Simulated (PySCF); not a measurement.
Family: para-carborane with X on both carbons. Gas-phase values, no solvent. Each species was relaxed from one start; no search for lower structures was made at this level.

The S1 excitation (TDA) from two functionals at the same geometries (PBE0-D3(BJ)/def2-SVP), both in PySCF: PBE-D3(BJ)/def2-SVP and CAM-B3LYP-D3(BJ)/def2-SVP. Excitations are Tamm–Dancoff values on a coarser integration grid. The basis has no diffuse functions, so Rydberg states are missing or too high.

```
species                                         CAM-B3LYP-D3(BJ)/def2-SVP (eV)
----------------------------------------------  ------------------------------
X = H (1,12-H2-para-carborane)                                            7.87
X = (SH) (1,12-(SH)2-para-carborane)                                      5.58
X = (NH2) (1,12-(NH2)2-para-carborane)                                    6.81
X = (ethynyl) (1,12-(ethynyl)2-para-carborane)                            6.06
X = (CN) (1,12-(CN)2-para-carborane)                                      6.98
```

### Question
What does PBE-D3(BJ)/def2-SVP give for each?

### Answer

- X = H (1,12-H2-para-carborane): 6.99
- X = (SH) (1,12-(SH)2-para-carborane): 4.75
- X = (NH2) (1,12-(NH2)2-para-carborane): 5.32
- X = (ethynyl) (1,12-(ethynyl)2-para-carborane): 5.12
- X = (CN) (1,12-(CN)2-para-carborane): 5.95
Over these rows, drawn at random from the members with no instability flagged (it was tested for open shells, ions and some series alone), PBE minus CAM-B3LYP-D3(BJ): mean -1.04 eV, from -1.49 eV to -0.84 eV.
